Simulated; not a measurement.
Consider the isomerisation: `OBC(F)Cl` → `OC(F)BCl`.

Isolated molecules relaxed with PBE0-D4/def2-TZVP; ΔE leaves out vibrations. CBS: MP2 limit from def2 TZ/QZ plus the TZ coupled-cluster correction, frozen cores. DFT in def2-TZVPP. B3LYP here is the variant with VWN-RPA as its local correlation; programs differ in this. HSE06 is defined as in plane-wave codes. One conformer a species, not always the lowest.

```
             level  ΔE (kcal/mol)  difference from CCSD(T)/CBS
         r2SCAN-D4           14.6                          0.0
            B97M-V           14.2                         -0.4
          B3LYP-D4           14.7                          0.1
        r2SCAN0-D4           14.2                         -0.4
          HSE06-D4           14.0                         -0.6
      CAM-B3LYP-D4           14.5                         -0.1
            revPBE           13.5                         -1.1
            r2SCAN           14.6                          0.0
             HSE06           13.8                         -0.8
             BHLYP           13.9                         -0.7
           LC-ωPBE           13.4                         -1.2
RPA@PBE/def2-TZVPP           13.9                         -0.7
      MP2/def2-SVP           13.1                         -1.5
     HF/def2-QZVPP           12.3                         -2.3
SCS-MP2/def2-QZVPP           14.6                          0.0
      HF/CBS(def2)           12.4                         -2.2
       CCSD(T)/CBS           14.6                            0
```

Largest T1 diagnostic among the species: 0.013.

In def2-TZVPP, CCSD(T) changes the Hartree–Fock value by +1.9 kcal/mol (the triples alone add +0.4 kcal/mol) and MP2 changes it by +2.3 kcal/mol. At CCSD(T), def2-SVP lies −2.1 kcal/mol from the extrapolated value and def2-TZVPP −0.6 kcal/mol. From BLYP to BHLYP (50 % exact exchange), in def2-TZVPP and without D4, ΔE moves by −0.7 kcal/mol.

CCSD(T)/CBS has its own doubt, a few kJ/mol and more with outer-core shells, so smaller differences from it don't rank the levels.

Wall times of runs on species here (8 atoms): LC-wPBE/def2-TZVPP single point (2 runs), 2.9 to 3.1 s each; CAM-B3LYP-D4/def2-TZVPP single point (2 runs), 3.6 to 4 s each; B3LYP-D4/def2-TZVPP single point (2 runs), 4.8 to 5.5 s each; B97M-V/def2-TZVPP single point (2 runs), 11 to 12 s each; PBE0-D4/def2-TZVP relaxation (2 runs), 39 to 88 s each; PBE0-D4/def2-TZVP vibrational analysis (2 runs), 2 to 2.3 min each. They ran on 2 threads of Arm Neoverse V1 or Arm Neoverse V2. The hosts were shared with other jobs. The program was a development build.
